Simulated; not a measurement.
C12H16O2Zr (`C[C@@]12[C@H]3[C@H]4[C@H]5[C@@H]1[Zr]45321678([OH])([OH])[C@@H]2[C@H]1[C@H]6[C@@]7(C)[C@@H]28`), 31 atoms. Charge 0, multiplicity 1. Correlated methods include outer-core shells of Zr, which these sets cover unevenly. Zr takes the def2 core potential. All runs use 11 threads of an AMD EPYC 7R13 on a shared host and a whole NVIDIA H100 80 GB. Correlated methods freeze the cores.

Question: Give the basis size and wall time and peak host memory of each of these runs. RKS ωB97M-V/def2-QZVPP energy; direct RPA on PBE orbitals/def2-TZVPP energy; RKS revPBE-D4/def2-TZVPP energy; RHF-MP2/def2-QZVPP energy; RKS r2SCAN0-D4/def2-TZVPP energy; RKS PBE0-D4/def2-TZVP relaxation (20 steps); RKS B2PLYP (frozen core)/def2-TZVPP energy; RHF-CCSD(T)/def2-TZVPP energy; RKS PBE0-D4/def2-QZVPP energy; RKS ωB97M-V/def2-SVP energy; RKS PBE0-D4/def2-SVP energy; RHF-CCSD(T)/def2-SVP energy. (An estimate is asked.)

Answer: the program gave: Other jobs shared the machine, so times are rough.

```
                                level                    job  functions  wall time  peak host memory (GiB)
                 RKS PBE0-D4/def2-SVP                 energy        307      1.8 s                    0.99
             RKS revPBE-D4/def2-TZVPP                 energy        714      2.6 s                     1.3
                 RKS ωB97M-V/def2-SVP                 energy        307        3 s                     1.2
            RKS r2SCAN0-D4/def2-TZVPP                 energy        714      3.3 s                     1.4
  RKS B2PLYP (frozen core)/def2-TZVPP                 energy        714      4.7 s                     5.9
               RKS PBE0-D4/def2-QZVPP                 energy       1359      5.5 s                     2.2
direct RPA on PBE orbitals/def2-TZVPP                 energy        714      6.5 s                       6
               RKS ωB97M-V/def2-QZVPP                 energy       1359      8.5 s                     2.5
                   RHF-MP2/def2-QZVPP                 energy       1359      9.5 s                     2.5
                 RHF-CCSD(T)/def2-SVP                 energy        307       12 s                    0.94
                RKS PBE0-D4/def2-TZVP  relaxation (20 steps)        570       39 s                     1.5
               RHF-CCSD(T)/def2-TZVPP                 energy        714    8.6 min                     5.7
```
